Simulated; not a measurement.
A set of 12 reactions (ligand exchange), with CCSD(T)/CBS values in kJ/mol:

```tsv
reaction	ΔE
`O[AsH2]` + NH₃ → `N[AsH2]` + H₂O	5.2
`O[SiH](O)[SiH3]` + `[OH][AlH2]` → `[AlH2][O][SiH3]` + `O[SiH2]O`	-118.1
`O[AsH2]` + CH₃OH → `CO[AsH2]` + H₂O	-15.4
`C[SiH2]C(F)S` + NH₃ → `C[SiH2]N` + `FCS`	-56.0
`CN([SiH2]F)[SiH2]Cl` + `C=CCN` → `C=CCN[SiH2]Cl` + `CN[SiH2]F`	-7.3
`[OH][GeH]([OH])[O][SiH3]` + `CC(F)S` → `CC(F)S[SiH3]` + `[OH][GeH]([OH])[OH]`	50.0
`[CH3][In]([Cl])[Cl]` + H₂S → `[CH3][In]([SH])[Cl]` + HCl	24.2
`C[CH2][AlH][SeH]` + HI → `C[CH2][AlH][I]` + H₂Se	-33.7
`N[CH2][GeH3]` + `C[NH][InH2]` → `C[N]([GeH3])[InH2]` + CH₃NH₂	-35.1
`[AlH2][CH2][GeH3]` + `CC=N` → `C/C=[N]\[GeH3]` + `[CH3][AlH2]`	7.1
`F[SiH](Cl)O[SiH3]` + HCl → `[SiH3]O[SiH](Cl)Cl` + H–F	48.1
`N/C(O)=[N]\[AlH2]` + `NCN` → `NC[NH][AlH2]` + `N=C(N)O`	9.8
```

Calculated with an electronic-structure code (gas phase, PBE0-D4/def2-TZVP geometries, no zero-point term in ΔE). CBS: MP2 limit from def2 TZ/QZ plus the TZ coupled-cluster correction, frozen cores. This one scheme is used for every species. Double bonds are as drawn, so ΔE can hold a change between cis and trans. DFT in def2-TZVPP. B3LYP here is the variant with VWN-RPA as its local correlation; programs differ in this. Elements past krypton have def2 core potentials. For As, Ge, I, In, Se outer-core shells are correlated without core-valence functions, which leaves a few kJ/mol of doubt a bond. Scalar relativity is left out up to krypton. One conformer a species, not always the lowest.

Problem. Give the mean, mean absolute and largest difference (level minus CCSD(T)/CBS, kJ/mol) for: PBE0-D4, B3LYP-D4, ωB97M-V, B2PLYP, PBE, PBE0, B3LYP, HF/def2-TZVPP, SCS-MP2/def2-TZVPP, CCSD/def2-TZVPP, SCS-MP2/def2-QZVPP, HF/CBS(def2), MP2/CBS(def2), CCSD/CBS(def2). (Best estimate.)

Solution. Computed: 
```csv
level,mean,mean absolute,largest
PBE0-D4,1.4,5.3,18.8
B3LYP-D4,1.4,3.5,-7.4
ωB97M-V,1.2,2.5,6.6
B2PLYP,0.9,4.7,7.6
PBE,3.1,7.8,28.5
PBE0,2.0,5.4,17.0
B3LYP,2.4,6.6,10.7
HF/def2-TZVPP,0.3,13.1,-33.1
SCS-MP2/def2-TZVPP,-0.9,3.9,-14.2
CCSD/def2-TZVPP,1.0,2.9,7.6
SCS-MP2/def2-QZVPP,-1.3,3.8,-14.4
HF/CBS(def2),0.4,13.9,-36.0
MP2/CBS(def2),-2.7,3.1,-7.9
CCSD/CBS(def2),0.2,2.0,-4.6
```

The largest T1 diagnostic in the set is 0.016, for `C[NH][InH2]` (customary mark 0.02).

CCSD(T)/CBS is a level of theory with its own doubt, and the functionals carry their triple-zeta basis error, so these figures describe this set and don't rank the functionals.

Wall times of runs on species here (2 to 14 atoms): PBE0-D4/def2-TZVPP single point (44 runs), 0.15 to 17 s each on 2 to 4 threads, plus one NVIDIA H100 GPU for 3 of the runs; wB97M-V/def2-TZVPP single point (44 runs), 0.55 to 20 s each on 2 to 4 threads, plus one NVIDIA H100 GPU for 3 of the runs; MP2/def2-QZVPP single point (32 runs), 4.2 to 46 s each on 2 to 4 threads, plus one NVIDIA H100 GPU for 4 of the runs; PBE0-D4/def2-TZVP vibrational analysis (37 runs), 0.8 s to 4.3 min each on 2 to 4 threads, plus one NVIDIA H100 GPU for 2 of the runs. They ran on various AMD EPYC, Arm Neoverse and Intel Xeon processors (where recorded). Some hosts and some GPUs were shared, so the times are rough. The program was a development build.
